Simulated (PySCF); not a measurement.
Isomers of C9H8.

All values: PBE0/def2-SVPD (PySCF) at GFN2-xTB geometries, gas phase, one conformer each. Core orbitals are frozen in the response; Δα² is half the sum of the squared differences of the principal polarisabilities.

Question: Rank by mean static polarisability, highest first.
A. `[CH:1]#[C:2]/[CH:3]=[CH:4]/[C@@H:5]1[CH2:6][C@H:7]1[C:8]#[CH:9]` with C3–C4–C5–C6 -150°
B. `[CH:1]#[C:2][CH2:3][C:4]1=[CH:5][C:6](=[CH2:7])[C:8]1=[CH2:9]` with C2–C3–C4–C5 0°
C. `C(/C)(C#C)=C\C#CC=C`
D. indene, `C1=CC=C2CC=CC2=C1`

Answer: C (18.88 Å³), A (16.65 Å³), B (15.96 Å³), D (14.79 Å³).

All values together:

```json
{"SMILES": "C#CCC1=CC(=C)C1=C", "μ (D)": "0.63", "HOMO (eV)": "-6.66", "LUMO (eV)": "-0.89", "α (Å³)": "15.96", "Δα (Å³)": "10.32"}
{"SMILES": "C#C/C=C/[C@@H]1C[C@H]1C#C", "μ (D)": "0.90", "HOMO (eV)": "-6.65", "LUMO (eV)": "-0.95", "α (Å³)": "16.65", "Δα (Å³)": "14.62"}
{"SMILES": "C#C/C(C)=C\\C#CC=C", "μ (D)": "0.36", "HOMO (eV)": "-6.22", "LUMO (eV)": "-1.79", "α (Å³)": "18.88", "Δα (Å³)": "18.89"}
{"SMILES": "C1=Cc2ccccc2C1", "μ (D)": "0.74", "HOMO (eV)": "-6.33", "LUMO (eV)": "-0.69", "α (Å³)": "14.79", "Δα (Å³)": "9.86"}
{"SMILES": "CC#Cc1ccccc1", "μ (D)": "0.53", "HOMO (eV)": "-6.53", "LUMO (eV)": "-0.78", "α (Å³)": "16.15", "Δα (Å³)": "14.16"}
```

Conformers: `[CH:1]#[C:2][CH2:3][C:4]1=[CH:5][C:6](=[CH2:7])[C:8]1=[CH2:9]` with C2–C3–C4–C5 0°; `[CH:1]#[C:2]/[CH:3]=[CH:4]/[C@@H:5]1[CH2:6][C@H:7]1[C:8]#[CH:9]` with C3–C4–C5–C6 -150°.

Timing: 5 timed runs behind this (TDDFT PBE0/def2-SVPD; inputs of 17 atoms) took 46 s to 2 min of wall time each (median 49 s), on one thread of various Arm Neoverse and Intel Xeon processors (where recorded). Some hosts were shared with other jobs, which can slow a run.
